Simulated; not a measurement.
Gas-phase electronic energies from the program, PBE0-D4/def2-TZVP geometries. CCSD(T)/CBS is the MP2 limit (def2-TZVPP, def2-QZVPP) plus CCSD(T) − MP2 in def2-TZVPP, frozen cores. This one scheme is used for every species. DFT in def2-TZVPP. For Se outer-core shells are correlated without core-valence functions, which leaves a few kJ/mol of doubt a bond. Scalar relativity is left out up to krypton. Each species was taken in one conformer, which may not be the lowest.

`NC=O` + `B[SeH]` → `B[Se]C=O` + NH₃  (substitution at a C–N bond)

`NC=O`:

Cartesian coordinates in Å:
```
N -0.317 -0.075 0.610
C 0.303 0.066 -0.582
O 0.772 -0.837 -1.229
H -0.408 -0.993 1.012
H -0.687 0.717 1.102
H 0.338 1.122 -0.914
```

`B[SeH]`:

Z-matrix (Å, degrees):
```
B
Se 1 1.899
H 1 1.189 2 121.0
H 1 1.191 2 115.7 3 180.0
H 2 1.470 1 97.7 3 0.0
```

`B[Se]C=O`:

Cartesian coordinates in Å:
```
B 0.801 -0.974 0.665
Se -0.623 -0.994 -0.591
C -0.849 0.949 -0.708
O -1.654 1.477 -1.395
H 1.254 -2.014 1.021
H 1.200 0.079 1.061
H -0.129 1.476 -0.052
```

NH₃:

```xyz
4

N     0.156   -0.115    0.204
H    -0.311    0.727    0.518
H     0.717    0.138   -0.599
H    -0.562   -0.749   -0.123
```

Q: Is it downhill or uphill in electronic energy at CCSD(T)/CBS, and by how much? (Best estimate.)

A: the program gave: Uphill: ΔE = +38.1 kJ/mol.

Q: What do these levels give: r2SCAN-D4, PBE0-D4, r2SCAN0-D4, BHLYP-D4, BLYP, r2SCANh, CAM-B3LYP, RPA@PBE/def2-TZVPP, MP2/def2-SVP, CCSD/def2-SVP, HF/def2-TZVPP, MP2/CBS(def2)? (Best estimate.)

A: The calculation gave: r2SCAN-D4 44.8, PBE0-D4 48.7, r2SCAN0-D4 51.1, BHLYP-D4 53.7, BLYP 42.3, r2SCANh 48.0, CAM-B3LYP 57.3, RPA@PBE/def2-TZVPP 37.6, MP2/def2-SVP 65.5, CCSD/def2-SVP 69.3, HF/def2-TZVPP 67.0, MP2/CBS(def2) 36.6 kJ/mol.

Largest T1 diagnostic among the species: 0.016.

From PBE to PBE0 (25 % exact exchange), in def2-TZVPP and without D4, ΔE moves by +7.4 kJ/mol. The D4 term adds −4.3 kJ/mol with B3LYP and −2.3 kJ/mol with PBE0; it sums over pairs of atoms, weighted by their polarisabilities, and B3LYP, whose exchange is more repulsive, gets the larger term.

B3LYP here is the variant with VWN-RPA as its local correlation; programs differ in this.

Wall times of runs on species here (4 to 7 atoms): CCSD(T)/def2-SVP single point (4 runs), 0.25 to 6.5 s each on 2 to 4 threads; BHLYP-D4/def2-TZVPP single point (4 runs), 0.4 to 4.3 s each on 2 to 4 threads; r2SCAN-D4/def2-TZVPP single point (4 runs), 0.55 to 7.5 s each on 2 to 4 threads; CCSD(T)/def2-TZVPP single point (4 runs), 1.6 s to 2 min each on 2 to 4 threads; PBE0-D4/def2-TZVP vibrational analysis (4 runs), 7 s to 2.1 min each on 2 to 4 threads; CCSD(T)/def2-QZVPP single point (2 runs), 10 s to 3.2 min each on 2 threads. They ran on various AMD EPYC and Arm Neoverse processors (where recorded). Some hosts were shared, and the program was a development build.
